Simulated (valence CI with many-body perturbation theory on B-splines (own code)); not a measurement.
# Mc⁴⁴⁺: fill in the table

Computed by valence CI with perturbative core correlation (CI+MBPT): three valence electrons over a frozen Dirac-Fock core [Xe] 4f14, a basis of 7 s, 7 p, 8 d, 6 f, 4 g, 1 h functions for each j, with the one-electron correlation potential Σ1 (screened to all orders), the two-electron term Σ2, the three-electron term Σ3, Breit, model QED; selected single and double excitations, second order for the rest, scaled by the run's own slope (own B-spline code, finite nucleus).

No measured spectrum was set against this ion. As an estimate, large intervals hold to a few tenths of a per cent, small ones and those within an open d or f shell to about a per cent. Excitations out of the core, of the other parity, are not computed and may begin above about 141 eV (a cautious bound); beyond it only levels of the ground parity were kept, without lifetimes. The start configuration was taken from a lighter ion of the sequence.

```
                    Level  E (eV)
          (5d3/2^3) J=3/2    0.00
(5d3/2^2 5d5/2) J=5/2 [a]   44.96
    (5d3/2^2 5d5/2) J=3/2   46.69
    (5d3/2^2 5d5/2) J=1/2   48.62
    (5d3/2^2 5d5/2) J=9/2       ?
    (5d3/2^2 5d5/2) J=7/2       ?
(5d3/2^2 5d5/2) J=5/2 [b]   56.77
(5d3/2 5d5/2^2) J=7/2 [a]       ?
    (5d3/2 5d5/2^2) J=9/2       ?
(5d3/2 5d5/2^2) J=3/2 [a]   96.09
    (5d3/2 5d5/2^2) J=1/2       ?
(5d3/2 5d5/2^2) J=5/2 [a]   97.18
   (5d3/2 5d5/2^2) J=11/2   98.09
(5d3/2 5d5/2^2) J=7/2 [b]  100.71
(5d3/2 5d5/2^2) J=5/2 [b]  100.81
(5d3/2 5d5/2^2) J=3/2 [b]  107.60
          (5d5/2^3) J=9/2  142.82
          (5d5/2^3) J=3/2  146.96
          (5d5/2^3) J=5/2       ?
```

Levels are named by their leading jj configuration (3d3/2^4 stands for four electrons in 3d with j = 3/2), which in mixed levels can hold well under half, so a name can repeat and another be missing. Letters in brackets count levels of one name in rising energy.

(1) The levels stand in rising order. What does the calculation give for the missing energies?

Results:

(1) (5d3/2^2 5d5/2) J=9/2 48.63; (5d3/2^2 5d5/2) J=7/2 48.74; (5d3/2 5d5/2^2) J=7/2 [a] 92.92; (5d3/2 5d5/2^2) J=9/2 94.86; (5d3/2 5d5/2^2) J=1/2 97.12; (5d5/2^3) J=5/2 150.36.

Run time: the run behind this took 46 s of wall time on one thread of Intel Xeon at 2.3 GHz. The host was shared with other jobs.
